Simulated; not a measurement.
Coulomb parameter of the 5f shell of the uranium ion U+ in the model configuration [Rn] 5f4 7s1, as a second difference U = [E(n + 0.5) + E(n - 0.5) - 2 E(n)] / (0.5)^2 with all orbitals relaxed. "Bare": the charge of the atom changes with n. "Screened": the 7s shell takes up the change at fixed total charge, which measures U(5f,5f) + U(7s,7s) - 2 U(5f,7s). Method: scalar-relativistic Kohn-Sham, PBE, spin-unpolarised, spherical densities, point nucleus; computed with a radial shooting solver on a logarithmic mesh with Libxc functionals.

case              configuration  E - E(n) (eV)
start              [Rn] 5f4 7s1          0.000
bare +0.5        [Rn] 5f4.5 7s1         -2.159
bare -0.5        [Rn] 5f3.5 7s1          4.617
screened +0.5  [Rn] 5f4.5 7s0.5          1.316
screened -0.5  [Rn] 5f3.5 7s1.5         -0.710

U(bare) = 9.830 eV, U(screened by 7s) = 2.422 eV, against the Slater integral F0(5f,5f) = 15.902 eV with frozen orbitals.

Time and hardware: 5 timed runs behind this took 0.34 to 0.37 s of wall time each (median 0.35 s), on one thread (processor not recorded).
